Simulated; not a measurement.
Name a neutral molecule of C, Si, Zn and H with HOMO–LUMO gap (PBE/def2-TZVPP) between 3.25 and 3.55 eV and LUMO energy (PBE/def2-TZVPP) between -2.35 and -2.05 eV (PBE0-D4/def2-TZVP geometry).

`[ZnH][C]1=C[SiH2]1` (3.43 eV, -2.10 eV). Other molecules can fit too; these were computed, each in one conformer that needn't be the lowest.

Wall times of runs on this molecule (8 atoms): PBE0-D4/def2-TZVPP single point, 2.9 s; PBE0-D4/def2-TZVP relaxation, 26 s. They ran on 4 threads of Arm Neoverse V1. The hosts were shared with other jobs. The program was a development build.
